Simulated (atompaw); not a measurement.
# Scattering properties, PAW (atompaw) potential for Er (Z = 68)

```json
{"Element": "Er (Z = 68)", "Generator": "atompaw 4.2.0.5", "Type": "PAW", "Functional": "PBEsol", "Relativity": "scalar-relativistic", "Frozen core": "[Xe]", "Valence charge": "14", "Reference configuration": "4f12 5d0 6s1.5 6p0 (charge +0.5)", "Partial waves": "6s (bound): rc 3.00 bohr; 6s channel at -0.15 Ry: rc 3.00 bohr; 6p (bound, empty): rc 3.00 bohr; 6p channel at 3.25 Ry: rc 3.00 bohr; 5d (bound, empty): rc 3.00 bohr; 5d channel at 2.3 Ry: rc 3.00 bohr; 4f (bound): rc 1.45 bohr; 4f channel at 0.3 Ry: rc 1.45 bohr", "Local potential": "ultrasoft scheme with l = 4 at 0 Ry, radius 2.25 bohr", "Core correction": "smooth core density matched at 2.20 bohr", "Augmentation charge": "sinc compensation charge, radius 2.75 bohr; PAW radius 3.00 bohr; waves and projectors: custom polynom2 7 10 vanderbiltortho"}
```

The phase is arctan(r·u′/u) with u = r·R(r), unwrapped; energies in Ry, scanned from -2 to 5 Ry. A pole is an energy at which the radial function vanishes at the test radius. The pseudo phase is shifted by a multiple of π to meet the all-electron one at the reference energy, and phase errors are pseudo minus all-electron; the curves can meet again beyond the range given. Levels narrower than the energy grid can be missing from the lists of poles.

Task: For each channel, where are the poles, and over which energies does the pseudopotential scatter like the atom?

Result:

```json
{"channel": "s", "radius (bohr)": "3.00", "reference energy (Ry)": "-0.47", "poles, all-electron": "1.73", "poles, pseudo": "-1.53, 1.71", "unbroken range about the reference energy with phases within 0.05 rad": "-1.5 to 3.2", "phase error 1 Ry above the reference energy (rad)": "-0.000"}
{"channel": "p", "radius (bohr)": "3.00", "reference energy (Ry)": "-0.23", "poles, all-electron": "3.03", "poles, pseudo": "1.90, 3.04", "unbroken range about the reference energy with phases within 0.05 rad": "-1.6 to 0.2", "phase error 1 Ry above the reference energy (rad)": "-0.192"}
{"channel": "d", "radius (bohr)": "3.00", "reference energy (Ry)": "-0.27", "poles, all-electron": "0.41", "poles, pseudo": "0.42", "unbroken range about the reference energy with phases within 0.05 rad": "the whole range", "phase error 1 Ry above the reference energy (rad)": "+0.004"}
{"channel": "f", "radius (bohr)": "3.00", "reference energy (Ry)": "-0.46", "poles, all-electron": "-0.44, 3.14", "poles, pseudo": "-0.44, 3.36", "unbroken range about the reference energy with phases within 0.05 rad": "below 3.9", "phase error 1 Ry above the reference energy (rad)": "+0.000"}
```

Note: ghost state, extra bound levels that the all-electron valence spectrum of the same l lacks: s at -21.2 eV. A true bound ghost makes a file unfit for plane-wave use.

Phases in the s channel:

```csv
E (Ry),all-electron,pseudo
-2.00,1.266,4.403
-1.52,1.186,1.207
-1.04,1.021,1.022
-0.56,0.528,0.529
-0.08,-0.696,-0.696
0.40,-1.250,-1.250
0.88,-1.433,-1.433
1.36,-1.524,-1.524
1.84,-1.583,-1.586
2.32,-1.631,-1.638
2.80,-1.677,-1.696
3.28,-1.732,-1.788
3.76,-1.811,-2.053
4.24,-1.958,-3.838
4.72,-2.377,-4.505
```

Timing: the atompaw run behind this needed 30 s (wall time) on one thread (processor not recorded).
